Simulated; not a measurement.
Values are calculated unless marked as measured or tabulated.
Neutral hassium inside a hard spherical wall (all orbitals vanish at R), configuration held at [Rn] 5f14 6d6 7s2 and not refilled when levels cross. Level of theory: scalar-relativistic Kohn-Sham, PBE, spin-unpolarised, spherical densities, finite nucleus; Fermi nuclear charge, rms radius 5.97 fm (estimated from 0.836 A^(1/3) + 0.57 fm) (a radial shooting solver on a logarithmic mesh with Libxc functionals). Eigenvalues in eV, with the zero of energy where the potential of the charges vanishes at infinity; a dash marks a level that is unbound or too diffuse for the functional's potential to be trusted. A positive occupied level is held by the wall or, in an anion where self-interaction has pushed it up, behind a barrier. The pressure on the wall is -dE/dV.

\begin{tabular}{lrrrrrrrrr}
R (bohr) & E (hartree) & kinetic (hartree) & e(6p) & e(5f) & e(7s) & e(6d) & e(7p, empty) & e(7d, empty) & pressure (GPa) \\ \hline
free & -42525.1463 & 54615.104 & -47.169 & -42.991 & -7.692 & -5.162 & -1.091 & - & 0 \\
20 & -42525.1463 & 54615.104 & -47.169 & -42.991 & -7.692 & -5.162 & -1.091 & - & < 0.0001 \\
15 & -42525.1463 & 54615.104 & -47.169 & -42.991 & -7.692 & -5.162 & -1.084 & 1.397 & < 0.0001 \\
8 & -42525.1442 & 54615.126 & -47.046 & -42.865 & -7.596 & -5.053 & -0.529 & 4.985 & 0.105 \\
6 & -42525.1135 & 54615.362 & -46.163 & -41.945 & -6.847 & -4.274 & 1.391 & 10.735 & 2.94 \\
5 & -42525.0133 & 54615.981 & -44.447 & -40.117 & -5.192 & -2.724 & 4.677 & 18.120 & 17.7 \\
4 & -42524.5732 & 54618.219 & -40.072 & -35.305 & 0.054 & 1.550 & 13.921 & 35.163 & 127 \\
3.5 & -42523.8991 & 54621.298 & -35.814 & -30.460 & 6.552 & 6.212 & 24.669 & 52.457 & 382 \\
2.5 & -42517.7020 & 54647.712 & -14.926 & -6.707 & 51.538 & 33.340 & 91.215 & 143.26 & 5670 \\
1.5 & -42436.3849 & 54950.774 & 135.07 & 114.29 & 410.42 & 233.51 & 530.67 & 648.66 & 282000 \\
\end{tabular}

Time and hardware: 10 timed runs behind this took 0.18 to 0.22 s of wall time each (median 0.2 s), on one thread (processor not recorded).
